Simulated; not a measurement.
`N[SiH2][SiH](O)F` + `BN(C)C` → `BN(C)[SiH2]N` + `C[SiH](O)F`  (redistribution)

Program: an electronic-structure code. Geometries: PBE0-D4/def2-TZVP. ΔE: electronic, gas phase. CCSD(T)/CBS adds triple-zeta CCSD(T) − MP2 to the extrapolated MP2 energy (def2 sets, frozen cores). DFT in def2-TZVPP. B3LYP here is the variant with VWN-RPA as its local correlation; programs differ in this. One conformer a species, not always the lowest.

(1) Is it downhill or uphill in electronic energy at CCSD(T)/CBS, and by how much? (Estimate.)

(2) What do these levels give: ωB97X-V, B2PLYP, PBE, r2SCAN, PBE0, B3LYP, MP2/def2-TZVPP, CCSD/def2-TZVPP, SCS-MP2/def2-QZVPP, HF/CBS(def2), MP2/CBS(def2), CCSD/CBS(def2)? (Best estimate.)

Largest T1 diagnostic among the species: 0.012.

Results:

(1) Computed: Downhill: ΔE = -34.1 kcal/mol.

(2) The program gave: ωB97X-V -32.3, B2PLYP -33.8, PBE -27.8, r2SCAN -33.0, PBE0 -30.3, B3LYP -31.9, MP2/def2-TZVPP -36.4, CCSD/def2-TZVPP -34.4, SCS-MP2/def2-QZVPP -35.7, HF/CBS(def2) -36.9, MP2/CBS(def2) -36.5, CCSD/CBS(def2) -34.6 kcal/mol.

From PBE to PBE0 (25 % exact exchange), in def2-TZVPP and without D4, ΔE moves by −2.5 kcal/mol.

Wall-clock times of runs on species here (9 to 14 atoms): PBE0-D4/def2-TZVPP single point (4 runs), 2.5 to 6 s each on 2 to 4 threads; PBE0-D4/def2-TZVP vibrational analysis (2 runs), 1.8 to 5 min each on 2 threads. The processor was Arm Neoverse V2 (where recorded). Some hosts were shared, so the times are rough. The program was a development build.
